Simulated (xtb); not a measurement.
The aim was a calculation of C5H13O3Si (SMILES CCO[Si](C)([O])OCC), doublet, geometry from GFN2-xTB, atoms displaced at random by about 0.06 Å a coordinate with xtb 6.7.1 with GFN2-xTB.

Input for xtb:
```
$ xtb mol.xyz --gfn 2 --chrg 0 --uhf 1 --ohess --iterations 3 --json

# file mol.xyz
22

C      2.90381762     0.31946442     0.56963552
C      1.73322746     1.19667812     0.94957685
O      0.53866831     0.33116031     0.72154017
Si    -0.04421054    -0.11482628    -0.65490703
C      0.56906087    -2.06209852    -0.24828952
O      0.63112472     0.04742110    -1.92612174
O     -1.52886343    -0.55107390    -0.39287552
C     -2.40300840    -0.13224597     0.58941565
C     -2.70794768     1.41139007     0.64917734
H      3.76941156     0.92120809     0.82282025
H      2.92187107    -0.50956567     1.15082565
H      2.87608517     0.18931612    -0.42797389
H      1.68550888     2.14775866     0.34266192
H      1.78822322     1.36077517     2.00293328
H      1.68517402    -2.23045546    -0.46914911
H      0.39303862    -2.37261907     0.71754703
H     -0.15603291    -2.75368759    -1.11872809
H     -3.52129850    -0.63391003     0.26444895
H     -2.16857845    -0.60287588     1.41876463
H     -2.78045472     1.74615290    -0.33118481
H     -3.35524966     1.69796106     1.35225548
H     -1.55218012     1.84213263     0.92801791
```

It wrote (shortened):

```
          :  Broyden damping             0.4000000          :
          :  net charge                          0          :
          :  unpaired electrons                  1          :
          ...................................................

 iter      E             dE          RMSdq      gap      omega  full diag
   1    -31.5093698 -0.315094E+02  0.614E+00    7.08       0.0  T
   2    -31.5939014 -0.845316E-01  0.434E+00    6.84       1.0  T
   3    -31.5929020  0.999485E-03  0.194E+00    6.61       1.0  T

   *** convergence criteria cannot be satisfied within 3 iterations ***

         #    Occupation            Energy/Eh            Energy/eV
      -------------------------------------------------------------
         1        2.0000           -0.7966536             -21.6780
       ...           ...                  ...                  ...
        22        2.0000           -0.4564631             -12.4210
        23        2.0000           -0.4530535             -12.3282
        24        2.0000           -0.4367506             -11.8846
        25        2.0000           -0.4267532             -11.6125
        26        2.0000           -0.4248538             -11.5609
ERROR STOP

Error termination. Backtrace:
        27        2.0000           -0.4144773             -11.2785
        28        1.0000           -0.3584342              -9.7535 (HOMO)
        29                         -0.1155469              -3.1442 (LUMO)
        30                         -0.0668879              -1.8201
        31                         -0.0638031              -1.7362
        32                         -0.0378078              -1.0288
        33                         -0.0178887              -0.4868
       ...                                ...                  ...
        54                          1.3067300              35.5579
      -------------------------------------------------------------
                  HL-Gap            0.2428874 Eh            6.6093 eV
             Fermi-level           -0.3117231 Eh           -8.4824 eV

########################################################################
[ERROR] Program stopped due to fatal error
-3- Single point calculation terminated
-2- xtb_calculator_singlepoint: Electronic structure method terminated
-1- scf: Self consistent charge iterator did not converge
########################################################################

abnormal termination of xtb
```

Problem. What went wrong, and how is it mended?

Solution. --iterations 3 is too few SCF cycles. The run doesn't converge: `-1- scf: Self consistent charge iterator did not converge`. Mend: leave the default.
```diff
-$ xtb mol.xyz --gfn 2 --chrg 0 --uhf 1 --ohess --iterations 3 --json
+$ xtb mol.xyz --gfn 2 --chrg 0 --uhf 1 --ohess --json
```
The mended run converges to -31.32174 Eh.
